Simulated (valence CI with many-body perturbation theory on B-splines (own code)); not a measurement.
# Which ion has this spectrum?

A relativistic CI+MBPT calculation for an atom or ion with 7 electrons gives these levels (Ry):

```csv
J,Parity,E,g
3/2,odd,0.0,1.25
3/2,odd,953.8,1.39
5/2,odd,954.5,1.10
1/2,odd,963.4,0.51
5/2,even,996.9,1.37
1/2,even,1012.5,1.86
3/2,even,1012.9,1.12
1/2,even,1452.4,1.94
1/2,odd,1465.7,0.60
3/2,odd,1747.3,1.29
3/2,even,1758.2,0.76
5/2,even,1812.4,1.16
3/2,odd,1924.6,1.24
3/2,even,1958.2,1.55
```

The energies are calculated, and their last digits are not significant.

Which is it?
A. Mc108+
B. Og111+
C. Nh106+
D. Ts110+

A. Mc108+, ground level (2s^2 2p1/2^2 2p3/2) J=3/2.

Time and hardware: the calculation behind this took 2.7 min on one thread of Arm Neoverse V1. The host was shared, so the time is rough.
